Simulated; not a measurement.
Consider the formal exchange of groups at a B–N bond: `CBBN` + `[NH2][InH2]` → `CB[BH][InH][NH2]` + NH₃.

Program: an electronic-structure code. Geometries: PBE0-D4/def2-TZVP. ΔE: electronic, gas phase. CBS: MP2 limit from def2 TZ/QZ plus the TZ coupled-cluster correction, frozen cores. This one scheme is used for every species. Functionals use def2-TZVPP. B3LYP here is the variant with VWN-RPA as its local correlation; programs differ in this. HSE06 is defined as in plane-wave codes. def2 core potentials past Kr. For In outer-core shells are correlated without core-valence functions, which leaves a few kJ/mol of doubt a bond. Each species was taken in one conformer, which may not be the lowest.

```
             level  ΔE (kJ/mol)  difference from CCSD(T)/CBS
            PBE-D4        101.0                         -3.4
         revPBE-D4        100.6                         -3.8
           BLYP-D4        106.5                          2.1
         r2SCAN-D4        105.7                          1.3
            B97M-V        111.2                          6.8
           PBE0-D4        107.3                          2.9
          B3LYP-D4        111.7                          7.3
        r2SCANh-D4        107.8                          3.4
        r2SCAN0-D4        110.8                          6.4
          HSE06-D4        106.9                          2.5
          BHLYP-D4        117.6                         13.2
      CAM-B3LYP-D4        123.2                         18.8
           ωB97X-V        117.6                         13.2
           ωB97M-V        116.6                         12.2
            B2PLYP        114.6                         10.2
          PBE-QIDH        112.2                          7.8
               PBE        103.8                         -0.6
              BLYP        110.9                          6.5
            r2SCAN        106.6                          2.2
              PBE0        110.2                          5.8
             B3LYP        116.3                         11.9
           r2SCANh        108.9                          4.5
           r2SCAN0        112.0                          7.6
             HSE06        109.8                          5.4
             BHLYP        123.9                         19.5
         CAM-B3LYP        126.5                         22.1
           LC-ωPBE        123.1                         18.7
       HF/def2-SVP        144.9                         40.5
      MP2/def2-SVP        139.1                         34.7
     CCSD/def2-SVP        136.9                         32.5
  CCSD(T)/def2-SVP        135.8                         31.4
    MP2/def2-TZVPP        107.6                          3.2
SCS-MP2/def2-TZVPP        112.9                          8.5
   CCSD/def2-TZVPP        111.9                          7.5
CCSD(T)/def2-TZVPP        109.1                          4.7
     HF/def2-QZVPP        131.7                         27.3
SCS-MP2/def2-QZVPP        110.6                          6.2
      HF/CBS(def2)        131.7                         27.3
     MP2/CBS(def2)        103.0                         -1.4
    CCSD/CBS(def2)        107.2                          2.8
       CCSD(T)/CBS        104.4                            0
```

**Question.** What do rigid-rotor, harmonic-oscillator terms from PBE0-D4/def2-TZVP frequencies (298.15 K, 1 bar) make of the CCSD(T)/CBS value? (An estimate is asked.)

**Answer.** Computed: ΔZPE = +1.3 kJ/mol, ΔH = +110.2 kJ/mol, ΔS = 12 J/(mol·K), ΔG = +106.6 kJ/mol. Modes under 50 cm⁻¹ make the entropy rough.

Largest T1 diagnostic among the species: 0.016.

Leaving LDA and LC-ωPBE aside and taking each functional with its dispersion term where it has one, the values spread over 22.5 kJ/mol, from revPBE-D4 to CAM-B3LYP-D4. LDA lies +10.8 kJ/mol from PBE without D4. The D4 term adds −4.5 kJ/mol with B3LYP and −2.8 kJ/mol with PBE0; it sums over pairs of atoms, weighted by their polarisabilities, and B3LYP, whose exchange is more repulsive, gets the larger term.

CCSD(T)/CBS has its own doubt, a few kJ/mol and more with outer-core shells, so smaller differences from it don't rank the levels.

Wall-clock times of runs on species here (4 to 13 atoms): revPBE-D4/def2-TZVPP single point (4 runs), 0.56 to 2.4 s each on 2 to 4 threads; BHLYP-D4/def2-TZVPP single point (4 runs), 0.97 to 3.1 s each on 2 to 4 threads; r2SCAN0-D4/def2-TZVPP single point (4 runs), 0.86 to 5 s each on 2 to 4 threads; CCSD(T)/def2-SVP single point (4 runs), 0.51 to 4.5 s each on 2 to 4 threads; CCSD(T)/def2-QZVPP single point, 10 s on 2 threads; PBE0-D4/def2-TZVP vibrational analysis (4 runs), 7.5 s to 2.1 min each on 2 to 4 threads. They ran on various AMD EPYC and Arm Neoverse processors (where recorded). Some hosts were shared, and the program was a development build.
